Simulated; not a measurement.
Rf2+, configuration [Rn] 5f14 7s1 7p1 (not the ground configuration).

Method: scalar-relativistic Kohn-Sham, BLYP, spin-unpolarised, spherical densities, point nucleus; computed with a radial shooting solver on a logarithmic mesh with Libxc functionals.

Energy parts (Ry):
| part | energy |
|---|---|
| total | -77050.6414 |
| kinetic | 97227.9857 |
| electron-nucleus | -201005.0774 |
| Hartree | 27914.9891 |
| exchange-correlation | -1188.5388 |

Orbitals (lengths in bohr, moments of r in powers of bohr):
| orbital | occ. | eigenvalue (Ry) | <r> |
|---|---|---|---|
| 1s | 2 | -11638.48 | 0.01118 |
| 2s | 2 | -2288.271 | 0.04696 |
| 2p | 6 | -1795.698 | 0.04576 |
| 3s | 2 | -600.5495 | 0.1218 |
| 3p | 6 | -467.6898 | 0.1295 |
| 3d | 10 | -375.5355 | 0.1187 |
| 4s | 2 | -164.7464 | 0.2609 |
| 4p | 6 | -121.6888 | 0.2876 |
| 4d | 10 | -86.56817 | 0.2970 |
| 4f | 14 | -51.97914 | 0.2851 |
| 5s | 2 | -40.18304 | 0.5240 |
| 5p | 6 | -26.22094 | 0.5998 |
| 5d | 10 | -13.94978 | 0.6882 |
| 6s | 2 | -7.21433 | 1.135 |
| 6p | 6 | -3.92949 | 1.439 |
| 5f | 14 | -2.77978 | 0.9357 |
| 7s | 1 | -1.57916 | 2.787 |
| 7p | 1 | -0.99612 | 3.693 |

The highest occupied level is 7p at -13.553 eV. The density falls to 0.001 e/bohr^3 at r = 4.62 bohr. Summed over all electrons, <r^2> = 67.19 bohr^2, which gives a Langevin (diamagnetic) susceptibility term of -53.2 x 10^-6 cm^3/mol.

Run time: the run behind this needed 0.16 s of wall time on one thread (processor not recorded).
